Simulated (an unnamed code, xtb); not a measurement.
# Isomers of C5H9ClS in order of energy

7 gas-phase structures of C5H9ClS, from a drawn sample of its isomers (lower ones may exist). Each was relaxed with GFN2-xTB; where two conformers were screened, the lower at r2SCAN-D4/def2-SVP is listed:

A. `CC[C@H](C=S)CCl`, a singlet
B. `CC[C@H](Cl)C(C)=S`, a singlet
C. `CCC(=S)CCCl`, a singlet
D. `CCCC(=S)CCl`, a singlet
E. `C=C(Cl)CCCS`, a singlet
F. `C/C=C(\Cl)SCC`, a singlet
G. `CC(=S)CCCCl`, a singlet

Problem. Make a reasoned guess at their ranking by r2SCAN-D4/def2-SVP single-point energy.

Solution. Calculated order at r2SCAN-D4/def2-SVP: B (0.0), G (0.8), C (4.7), D (15.2), F (24.8), E (28.3), A (33.0) kJ/mol. Less than 1 kcal/mol parts B and G; G and C; F and E, so the order within those pairs means little.

Energies above the lowest of each column, in kJ/mol; the last columns are at B3LYP-D3(BJ)/def2-SVP geometries and were run for some of them only (a dash: not run or not comparable):

```json
{"structure": "B", "GFN2-xTB": "0.0", "HF/STO-3G": "21.4", "r2SCAN-D4/def2-SVP": "0.0", "B3LYP-D3(BJ)/def2-SVP": "1.5", "CCSD(T)/def2-SVP + ΔMP2/def2-TZVPP": "0.0"}
{"structure": "G", "GFN2-xTB": "4.0", "HF/STO-3G": "25.8", "r2SCAN-D4/def2-SVP": "0.8", "B3LYP-D3(BJ)/def2-SVP": "0.0", "CCSD(T)/def2-SVP + ΔMP2/def2-TZVPP": "1.2"}
{"structure": "C", "GFN2-xTB": "9.5", "HF/STO-3G": "28.1", "r2SCAN-D4/def2-SVP": "4.7", "B3LYP-D3(BJ)/def2-SVP": "2.9", "CCSD(T)/def2-SVP + ΔMP2/def2-TZVPP": "2.9"}
{"structure": "D", "GFN2-xTB": "14.7", "HF/STO-3G": "29.1", "r2SCAN-D4/def2-SVP": "15.2", "B3LYP-D3(BJ)/def2-SVP": "14.4", "CCSD(T)/def2-SVP + ΔMP2/def2-TZVPP": "13.0"}
{"structure": "F", "GFN2-xTB": "24.9", "HF/STO-3G": "0.0", "r2SCAN-D4/def2-SVP": "24.8", "B3LYP-D3(BJ)/def2-SVP": "22.8", "CCSD(T)/def2-SVP + ΔMP2/def2-TZVPP": "21.5"}
{"structure": "E", "GFN2-xTB": "22.4", "HF/STO-3G": "39.3", "r2SCAN-D4/def2-SVP": "28.3", "B3LYP-D3(BJ)/def2-SVP": "23.0", "CCSD(T)/def2-SVP + ΔMP2/def2-TZVPP": "–"}
{"structure": "A", "GFN2-xTB": "37.4", "HF/STO-3G": "38.2", "r2SCAN-D4/def2-SVP": "33.0", "B3LYP-D3(BJ)/def2-SVP": "–", "CCSD(T)/def2-SVP + ΔMP2/def2-TZVPP": "–"}
```

CCSD(T)/def2-SVP + ΔMP2/def2-TZVPP puts B lowest of those it was run on, with C and G within 1 kcal/mol; HF/STO-3G picks F. Flexible structures stand in one conformer each, not always the lowest. Frequencies (GFN2-xTB) were run for B, C, D, F, G alone. The ΔMP2 step shifts differences by up to 14.5 kJ/mol, which makes them less sure. ΔMP2 is the change of the MP2 energy from the smaller to the larger basis.

Over these structures GFN2-xTB departs from r2SCAN-D4/def2-SVP by 2.8 kJ/mol on average once a common shift is removed. The r2SCAN-D4/def2-SVP energy: about 2.8 s on a shared host. (unnamed code, xtb 6.7.1.)

Hardware for the timed runs behind this: 4 threads of Arm Neoverse V1. The machines were shared with other jobs. The unnamed code was a development build.
